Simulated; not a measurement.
Geometry optimisation, RKS r2SCANh/6-31G.

Input:

```yaml
crystal:
  periodic: [false, false, false]
  atoms:
    - { symbol: C, position_ang: [0.3442, -2.3659, -0.6576] }
    - { symbol: Si, position_ang: [1.5166, -0.9145, -0.6185] }
    - { symbol: C, position_ang: [1.0014, 0.3093, 0.7027] }
    - { symbol: B, position_ang: [-0.3254, 0.9455, 0.4055] }
    - { symbol: C, position_ang: [-0.6073, 1.9013, -0.8516] }
    - { symbol: C, position_ang: [-1.6273, 0.6123, 1.3613] }
    - { symbol: H, position_ang: [-0.6828, -1.9272, -0.9234] }
    - { symbol: H, position_ang: [0.6516, -3.0403, -1.4424] }
    - { symbol: H, position_ang: [0.2611, -2.7959, 0.3663] }
    - { symbol: H, position_ang: [1.5525, -0.2378, -1.9012] }
    - { symbol: H, position_ang: [2.8467, -1.4448, -0.2962] }
    - { symbol: H, position_ang: [1.0305, -0.2183, 1.706] }
    - { symbol: H, position_ang: [1.74, 1.1456, 0.7553] }
    - { symbol: H, position_ang: [0.66229, 1.49481, 0.10279] }
    - { symbol: H, position_ang: [-1.3525, 1.4487, -1.525] }
    - { symbol: H, position_ang: [-0.9757, 2.9242, -0.457] }
    - { symbol: H, position_ang: [-1.3851, 0.9592, 2.3945] }
    - { symbol: H, position_ang: [-1.8138, -0.4813, 1.3764] }
    - { symbol: H, position_ang: [-2.5399, 1.1033, 1.0161] }
basis:
  gaussian: { orbitals: "6-31G" }
hamiltonian:
  xc: r2scanh
relax:
  f_tol: 0.02
  max_steps: 50
```

Launched with:

```bash
$ dft run input.yaml --threads 2 --pin off --max-ram 3072MiB --backend cpu --events-out ev --progress --plain --runs-dir out
```

**Question.** Where does it end, and by what steps?

**Answer.** It converged. The force dipped under the threshold on the way, but the program's further checks kept it going. Limits of this set-up: no polarisation functions. After 20 steps the energy has fallen by 7.324 eV; H14 moved furthest, 1.46 Å. The start is strongly strained (largest force component 10 eV/Å), so its close contacts needn't be bonds. Parted: B4–H14 (1.17 → 2.26 Å). Joined: C5–H14 (1.64 → 1.10 Å).

```csv
step,energy less start (eV),largest force component (eV/Å),accepted
0,0.0000,9.579,yes
1,-2.3599,4.489,yes
2,-4.0442,4.375,yes
3,-5.2877,3.188,yes
4,-6.1698,2.431,yes
5,-6.7554,1.596,yes
6,-7.0906,1.091,yes
7,-7.2569,0.540,yes
8,-7.3021,0.115,yes
9,-7.3137,0.092,yes
10,-7.3183,0.077,yes
11,-7.3219,0.046,yes
12,-7.3218,0.140,no
13,-7.3229,0.026,yes
14,-7.3228,0.108,no
15,-7.3234,0.013,yes
16,-7.3236,0.051,yes
17,-7.3237,0.032,yes
18,-7.3239,0.018,yes
19,-7.3240,0.012,yes
20,-7.3240,0.019,yes
```

```xyz
19
Properties=species:S:1:pos:R:3
C 0.168 -2.354 -0.586
Si 1.500 -0.987 -0.525
C 1.110 0.345 0.821
B -0.301 0.943 0.517
C -0.480 2.075 -0.567
C -1.572 0.390 1.272
H -0.807 -1.938 -0.857
H 0.433 -3.116 -1.325
H 0.071 -2.841 0.388
H 1.595 -0.318 -1.872
H 2.841 -1.607 -0.231
H 1.176 -0.162 1.792
H 1.916 1.086 0.743
H 0.458 2.497 -0.944
H -1.037 1.672 -1.428
H -1.103 2.894 -0.179
H -1.705 1.002 2.181
H -1.464 -0.646 1.614
H -2.503 0.485 0.700
```

Time of the run: 97 s on 2 threads of AMD EPYC 7B13 (Zen 3), on a shared host, peak memory 0.27 GiB.
